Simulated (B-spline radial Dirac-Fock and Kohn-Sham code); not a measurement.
**Magnetic form factor of the 5f shell of Cm⁺**

System: Cm⁺, configuration [Rn] 5f6 6d1 7s2 (an excited configuration).

The computed values come from a radial atomic solver: Dirac-Fock orbitals of the configuration average with a finite nucleus. ⟨j_K⟩ is the integral of the 5f radial density with the spherical Bessel function j_K(4πsr), s = sin θ/λ.

```
s (Å⁻¹)     ⟨j0⟩     ⟨j2⟩    ⟨j4⟩    ⟨j6⟩
      0   1.0000   0.0000  0.0000  0.0000
   0.05   0.9711   0.0115  0.0001  0.0000
    0.1   0.8900   0.0427  0.0009  0.0000
   0.15   0.7714   0.0857  0.0041  0.0002
    0.2   0.6336   0.1308  0.0108  0.0007
   0.25   0.4937   0.1700  0.0214  0.0020
    0.3   0.3643   0.1984  0.0351  0.0046
   0.35   0.2530   0.2139  0.0506  0.0085
    0.4   0.1629   0.2173  0.0661  0.0138
   0.45   0.0939   0.2104  0.0804  0.0201
    0.5   0.0441   0.1958  0.0924  0.0273
    0.6  -0.0101   0.1536  0.1072  0.0419
    0.7  -0.0242   0.1072  0.1096  0.0547
    0.8  -0.0183   0.0666  0.1022  0.0635
    0.9  -0.0052   0.0357  0.0886  0.0679
      1   0.0079   0.0148  0.0722  0.0679
    1.1   0.0178   0.0025  0.0555  0.0645
    1.2   0.0238  -0.0033  0.0404  0.0587
    1.4   0.0259  -0.0034  0.0174  0.0436
    1.6   0.0204   0.0024  0.0045  0.0283
```

Radial moments of the shell: ⟨r²⟩ = 1.595, ⟨r⁴⟩ = 4.945, ⟨r⁶⟩ = 28.35 in powers of bohr.
